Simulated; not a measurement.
Reactions of CH$_{9}$BOSi$_{2}$, SMILES `CB(O)[SiH2][SiH3]`.

Program: an electronic-structure code. Geometries: PBE0-D4/def2-TZVP. ΔE: electronic, gas phase. CCSD(T)/CBS adds triple-zeta CCSD(T) − MP2 to the extrapolated MP2 energy (def2 sets, frozen cores). This one scheme is used for every species. DFT in def2-TZVPP. def2 core potentials past Kr. For I outer-core shells are correlated without core-valence functions, which leaves a few kJ/mol of doubt a bond. One conformer a species, not always the lowest.

```tsv
reaction	CCSD/CBS(def2) (kJ/mol)	B2PLYP (kJ/mol)
`CB(O)[SiH2][SiH3]` + CH₄ → `CB(C)O` + disilane	-19	-19
`CB(O)[SiH2][SiH3]` + `BNC` → `BN(C)[SiH2][SiH3]` + `CBO`	-53	-50
`CB(O)[SiH2][SiH3]` + H₂ → disilane + `CBO`	-44	-46
`CB(O)[SiH2][SiH3]` + `BN` → `NB[SiH2][SiH3]` + `CBO`	-7	-8
`CB(O)[SiH2][SiH3]` + PH₃ → `[SiH3]P` + `CB(O)[SiH3]`	-12	-12
`CB(O)[SiH2][SiH3]` + `OCS` → `CB(O)SCO` + disilane	-95	-98
`CB(O)[SiH2][SiH3]` + HI → `[SiH3][SiH2]I` + `CBO`	-110	-106
`CB(O)[SiH2][SiH3]` + `N=C(F)C=O` → `OB(F)[SiH2][SiH3]` + `CC(=N)C=O`	-167	-162
`CB(O)[SiH2][SiH3]` + `OCF` → `CB(O)OCF` + disilane	-148	-150
`CB(O)[SiH2][SiH3]` + `CC1N[SiH2]1` → `CC1[SiH2]N1[SiH3]` + `CB(O)[SiH3]`	-62	-62
```

Question: Give the CCSD(T)/CBS values in the same order. (Best estimate.)

Answer: The calculation gave: -16, -52, -37, -6, -11, -97, -107, -165, -145, -59 kJ/mol.

Largest T1 diagnostic: 0.015, for `N=C(F)C=O`.

Wall times of runs on species here (2 to 15 atoms): PBE0-D4/def2-TZVPP single point (24 runs), 0.05 to 6 s each on 2 to 4 threads, plus one NVIDIA H100 GPU for one of the runs; PBE0-D4/def2-TZVP vibrational analysis (19 runs), 0.15 s to 4.5 min each on 2 to 4 threads. They ran on various AMD EPYC, Arm Neoverse and Intel Xeon processors (where recorded). Some hosts and some GPUs were shared with other jobs. The program was a development build.
